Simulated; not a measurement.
Problem. Fm+, 99 electrons, occupied as [Hg] 5f13 6p5 7s1 (not the ground configuration). Calculated with a radial shooting solver on a logarithmic mesh with Libxc functionals: Dirac Kohn-Sham, PBE, spin-unpolarised, spherical densities, finite nucleus; open shells fill j = l - 1/2 first; Fermi nuclear charge, rms radius 5.89 fm (estimated from 0.836 A^(1/3) + 0.57 fm). Some entries of the table are withheld. Estimate them.

orbital  occ.  eigenvalue (hartree)  r(max) (bohr)  <1/r> (bohr^-1)
1s1/2       2             -5223.616       0.006922            143.4
2s1/2       2             -1008.037        0.04254            37.02
2p1/2       2             -976.4398        0.02952            37.10
2p3/2       4             -761.5926        0.03955            25.12
3s1/2       2             -261.0963         0.1207              (1)
3p1/2       2                   (2)            (3)            13.26
3p3/2       4                   (4)            (5)            10.07
3d3/2       4             -172.3600            (6)            9.977
3d5/2       6             -162.6411            (7)            9.396
4s1/2       2             -69.67947         0.2676            5.717
4p1/2       2             -62.75784         0.2626            5.613
4p3/2       4             -49.03018         0.2998            4.524
4d3/2       4             -38.08896         0.2864            4.352
4d5/2       6             -35.65137         0.2967            4.147
4f5/2       6             -21.23243         0.2476            3.908
4f7/2       8             -20.55549         0.2520            3.832
5s1/2       2             -16.07926         0.5444            2.594
5p1/2       2             -13.21450         0.5552            2.484
5p3/2       4              -9.66682         0.6294            2.065
5d3/2       4              -5.47359            (8)            1.843
5d5/2       6              -4.95073            (9)            1.760
6s1/2       2              -2.39833          1.147            1.067
6p1/2       2              -1.55727          1.244           0.9424
6p3/2       3              -1.03179          1.470           0.7566
5f5/2       6              -0.41429         0.8221            1.209
7s1/2       1              -0.35182          3.043           0.3562
5f7/2       7              -0.34500         0.8406            1.162
6d3/2       0              -0.24241          2.173             (10)
7p1/2       0              -0.22188          3.777           0.2812
6d5/2       0              -0.22103          2.344             (11)
7p3/2       0              -0.18063          4.502           0.2396

Solution. 
(1) 3s1/2 <1/r> (bohr^-1): 13.32
(2) 3p1/2 eigenvalue (hartree): -246.2869
(3) 3p1/2 r(max) (bohr): 0.1110
(4) 3p3/2 eigenvalue (hartree): -195.7123
(5) 3p3/2 r(max) (bohr): 0.1307
(6) 3d3/2 r(max) (bohr): 0.09983
(7) 3d5/2 r(max) (bohr): 0.1049
(8) 5d3/2 r(max) (bohr): 0.6663
(9) 5d5/2 r(max) (bohr): 0.6896
(10) 6d3/2 <1/r> (bohr^-1): 0.4369
(11) 6d5/2 <1/r> (bohr^-1): 0.4042

The run behind this needed 0.26 s on one thread (processor not recorded).
